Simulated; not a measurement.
C₂₀H₁₆MnN₄⁺, that is [Mn(bpy)2]2+ with one electron more. Total charge 1; septet. Geometry r2SCAN-D4/def2-SVP, that of the charge +2 sextet; atoms count from 1.

```xyz
41

Mn    0.002   -0.001   -0.001
N    -1.212   -1.298    1.127
C    -1.622   -1.095    2.393
C    -2.425   -2.005    3.074
C    -2.815   -3.171    2.410
C    -2.392   -3.385    1.097
C    -1.585   -2.429    0.469
C    -1.088   -2.570   -0.922
C    -1.383   -3.669   -1.736
C    -0.873   -3.719   -3.035
C    -0.077   -2.669   -3.499
C     0.178   -1.604   -2.639
N    -0.312   -1.553   -1.386
H    -1.293   -0.168    2.875
H    -2.735   -1.800    4.101
H    -3.445   -3.911    2.910
H    -2.693   -4.293    0.574
H    -2.005   -4.486   -1.368
H    -1.097   -4.574   -3.678
H     0.341   -2.670   -4.508
H     0.797   -0.760   -2.961
N     1.856    0.799    0.590
C     2.910    0.097    1.045
C     4.107    0.702    1.418
C     4.208    2.091    1.312
C     3.117    2.823    0.840
C     1.942    2.153    0.482
C     0.733    2.845   -0.028
C     0.656    4.232   -0.199
C    -0.523    4.800   -0.686
C    -1.605    3.973   -0.995
C    -1.464    2.601   -0.802
N    -0.329    2.051   -0.333
H     2.787   -0.990    1.112
H     4.938    0.093    1.782
H     5.131    2.605    1.594
H     3.190    3.907    0.755
H     1.504    4.873    0.044
H    -0.593    5.882   -0.823
H    -2.545    4.378   -1.378
H    -2.287    1.915   -1.031
```

Single mean-field runs in def2-TZVP are fitted with def2-universal-jkfit. At PBE0-D4/def2-TZVP a quintet of charge 1 lies 0.17 eV below the septet at the same geometry.

Estimate the Mulliken populations of the heavy atoms from the PBE0/def2-TZVP orbitals of the program.


| atom | charge (e) | spin (α − β) | d electrons |
| --- | --- | --- | --- |
| Mn1 | 0.52 | 4.96 | 5.31 |
| N2 | -0.24 | 0.05 | – |
| C3 | -0.06 | 0.02 | – |
| C4 | -0.13 | 0.06 | – |
| C5 | -0.10 | 0.07 | – |
| C6 | -0.18 | -0.01 | – |
| C7 | 0.23 | 0.08 | – |
| C8 | 0.23 | 0.08 | – |
| C9 | -0.18 | -0.01 | – |
| C10 | -0.10 | 0.07 | – |
| C11 | -0.13 | 0.06 | – |
| C12 | -0.06 | 0.02 | – |
| N13 | -0.24 | 0.05 | – |
| N22 | -0.24 | 0.05 | – |
| C23 | -0.06 | 0.02 | – |
| C24 | -0.13 | 0.06 | – |
| C25 | -0.10 | 0.07 | – |
| C26 | -0.18 | -0.01 | – |
| C27 | 0.23 | 0.08 | – |
| C28 | 0.23 | 0.08 | – |
| C29 | -0.18 | -0.01 | – |
| C30 | -0.10 | 0.07 | – |
| C31 | -0.13 | 0.06 | – |
| C32 | -0.06 | 0.02 | – |
| N33 | -0.24 | 0.05 | – |
Mulliken values depend strongly on the basis.

Where does the spin sit?

Summed by element: Mn 4.96, N 0.21, C 0.84, H -0.02, of 6 unpaired in all. Largest on single atoms: Mn1 4.96, C28 0.08, C7 0.08.

And the Mayer bond orders between heavy atoms (over 0.3)?

Mn1–N2 0.54 (2.10 Å); Mn1–N13 0.54 (2.10 Å); Mn1–N22 0.54 (2.10 Å); Mn1–N33 0.54 (2.10 Å); N2–C3 1.41 (1.35 Å); N2–C7 1.08 (1.36 Å); C3–C4 1.50 (1.39 Å); C4–C5 1.37 (1.40 Å); C5–C6 1.50 (1.40 Å); C6–C7 1.39 (1.40 Å); C7–C8 1.11 (1.48 Å); C8–C9 1.39 (1.40 Å); C8–N13 1.08 (1.36 Å); C9–C10 1.50 (1.40 Å); C10–C11 1.37 (1.40 Å); C11–C12 1.50 (1.39 Å); C12–N13 1.41 (1.35 Å); N22–C23 1.41 (1.35 Å); N22–C27 1.08 (1.36 Å); C23–C24 1.50 (1.39 Å); C24–C25 1.37 (1.40 Å); C25–C26 1.50 (1.40 Å); C26–C27 1.39 (1.40 Å); C27–C28 1.11 (1.48 Å); C28–C29 1.39 (1.40 Å); C28–N33 1.08 (1.36 Å); C29–C30 1.50 (1.40 Å); C30–C31 1.37 (1.40 Å); C31–C32 1.50 (1.39 Å); C32–N33 1.41 (1.35 Å).
